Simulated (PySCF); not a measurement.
NMR problem set

Calculated, not measured (PySCF 2.14): GFN2-xTB geometry, shieldings: GIAO PBE0/pcSseg-1. No relativistic terms, one averaged value for each set of equivalent atoms, no solvent, single conformer.

References, each an isolated molecule treated in the same way: TMS for ¹H (σ = 31.72 ppm) and ¹³C (σ = 186.93 ppm). Splittings of carbon signals by F and P are missing where no couplings were computed. Where no couplings were computed, multiplicities follow the n + 1 count of equivalent neighbours, and m marks all less simple cases (inequivalent or close neighbours, rings, F or P nearby). Shifts are as computed. Against solution values, carbons near 30 ppm lie about +3 ppm off and those near 130 ppm about +5 ppm. Of 1211 compounds with measured shifts, 218 miss one by over three times the rms of a fit or turn the order of signals round; such compounds aren't used in these exercises.

(1) C$_{5}$H$_{9}$NO$_{2}$Si. ¹H NMR (500 MHz, computed): δ 7.61 (d, 1H), 7.13 (d, 1H), 6.67 (m, 1H), 5.28 (t, 2H), 4.46 (m, 1H), 4.42 (m, 1H), 2.31 (t, 2H). ¹³C{¹H} NMR (computed): δ 183.0 (C), 156.5 (CH), 148.1 (CH2), 95.4 (CH2), 31.9 (CH2). What is it?

(2) C$_{6}$H$_{6}$FNO$_{2}$. ¹H NMR (300 MHz, computed): δ 8.19 (m, 1H), 6.63 (m, 1H), 6.62 (m, 1H), 4.89 (s, 3H). ¹³C{¹H} NMR (computed): δ 167.6 (C), 164.2 (C), 147.6 (CH), 111.2 (CH), 109.1 (CH), 61.9 (CH3). What is it?

Answers

(1) `C(=C)O[SiH2]CC(=O)N=C`. The formula gives 3 degrees of unsaturation (no ring in the answer). 5 carbon signals for 5 carbons: no two carbons are equivalent. Carbon types of the structure: 1 × C, 1 × CH, 3 × CH2, leaving 2 H on heteroatoms. δC 183.0: amide carbonyl carbon; lone-pair donation from the attached heteroatom keeps it upfield of a ketone carbonyl. δC 156.5: alkene carbon bearing oxygen; an sp2 carbon further deshielded by the attached heteroatom. δC 148.1: C=N carbon. δC 95.4: β carbon of an enol-ether or enamine type C=C; the O or N lone pair pushes π density onto this β carbon and shields it.

The data come from this structure; uniqueness wasn't tested.

(2) SMILES COc1cc(F)cc[n+]1[O-]. The formula gives 4 degrees of unsaturation (1 ring in the answer). 6 carbon signals for 6 carbons: no two carbons are equivalent. Carbon types of the structure: 2 × C, 3 × CH, 1 × CH3, which accounts for all hydrogens. δC 167.6: aromatic carbon bearing fluorine; σ withdrawal by the attached heteroatom moves it downfield of the ring CH carbons. δC 164.2: aromatic carbon bearing oxygen; the electronegative substituent deshields the carbon that carries it. δC 147.6: aromatic CH next to a ring nitrogen; the adjacent pyridine-type nitrogen withdraws density from it. δC 61.9: methyl carbon bonded to O; pulled downfield by the heteroatom.

The shifts were computed for this structure.

Timing: of two timed runs behind this (PBE0/pcSseg-1 NMR shielding; inputs of 16 to 18 atoms), the shorter needed 45 s of wall time and the longer 68 s, on one thread of Arm Neoverse N1 (where recorded). Some hosts were shared with other jobs, which can slow a run.
